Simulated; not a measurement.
All-electron atom: neutral moscovium in [Rn] 5f14 6d8 7s2 7p3 7d2 (a chosen configuration; the ground configuration is not known).

Calculated with a radial shooting solver on a logarithmic mesh with Libxc functionals: scalar-relativistic Kohn-Sham, revPBE, spin-polarised, spherical densities, finite nucleus; open shells are filled with parallel spins first (spin-orbit coupling, left out, can overturn this in heavy ions); Fermi nuclear charge, rms radius 6.1 fm (estimated from 0.836 A^(1/3) + 0.57 fm).

Energy parts (eV):
| part | energy |
|---|---|
| total | -1372151.71 |
| kinetic | 1862180.36 |
| electron-nucleus | -3696164.94 |
| Hartree | 481397.96 |
| exchange-correlation | -19565.08 |

Orbitals (lengths in bohr, moments of r in powers of bohr; <r^-3> diverges for s and p1/2; r(max) is where P^2 peaks):
orbital	occ.	eigenvalue (eV)	r(max)	<r^-3>	<1/r>
1s up	1	-206872.8	0.004877	-	201.3
1s down	1	-206872.8	0.004877	-	201.3
2s up	1	-42711.73	0.03246	-	47.48
2s down	1	-42711.60	0.03246	-	47.48
2p up	3	-31434.45	0.03070	132400	32.56
2p down	3	-31434.31	0.03070	132400	32.56
3s up	1	-11539.86	0.09458	-	16.76
3s down	1	-11539.79	0.09458	-	16.76
3p up	3	-8543.459	0.1042	35270	12.76
3p down	3	-8543.386	0.1042	35270	12.76
3d up	5	-6827.405	0.08664	2963	11.41
3d down	5	-6827.297	0.08664	2963	11.41
4s up	1	-3357.253	0.2100	-	7.304
4s down	1	-3357.121	0.2100	-	7.304
4p up	3	-2389.095	0.2376	10360	5.822
4p down	3	-2388.979	0.2376	10360	5.822
4d up	5	-1737.049	0.2407	824.2	5.189
4d down	5	-1736.913	0.2407	824.3	5.189
4f up	7	-1145.687	0.2023	193.5	4.818
4f down	7	-1145.556	0.2023	193.5	4.818
5s up	1	-909.6772	0.4171	-	3.469
5s down	1	-909.3885	0.4171	-	3.469
5p up	3	-585.3292	0.4818	3022	2.797
5p down	3	-585.0799	0.4819	3021	2.796
5d up	5	-345.2825	0.5289	214.5	2.394
5d down	5	-345.0283	0.5289	214.5	2.394
6s up	1	-191.8018	0.8168	-	1.607
6s down	1	-190.9603	0.8159	-	1.611
5f up	7	-127.3837	0.5766	38.21	1.974
5f down	7	-126.9884	0.5765	38.31	1.977
6p up	3	-100.7723	0.9922	659.4	1.238
6p down	3	-99.3940	0.9904	665.5	1.242
6d up	5	-35.0214	1.235	32.37	0.9143
6d down	3	-33.1291	1.231	33.01	0.9217
7s up	1	-28.9968	1.754	-	0.6677
7s down	1	-26.5561	1.739	-	0.6745
7p up	3	-11.2731	2.376	86.03	0.4638
7p down	0	-8.5947	2.370	84.88	0.4601
7d up	2	-1.3021	4.185	1.566	0.2326

The highest occupied level is 7d up at -1.302 eV. The configuration is held as typed, so some empty levels lie below it. The density falls to 0.001 e/bohr^3 at r = 5.53 bohr. The electron density at the nucleus is 5.389e+07 e/bohr^3 (large components only). The spin density at the nucleus is -241.8 e/bohr^3 (1s -8.8, 2s -10.8, 3s 8.8, 4s 9.9, 5s 1.4, 6s -134.9, 7s -107.4).

The calculation behind this took 0.52 s of wall time on one thread (processor not recorded).
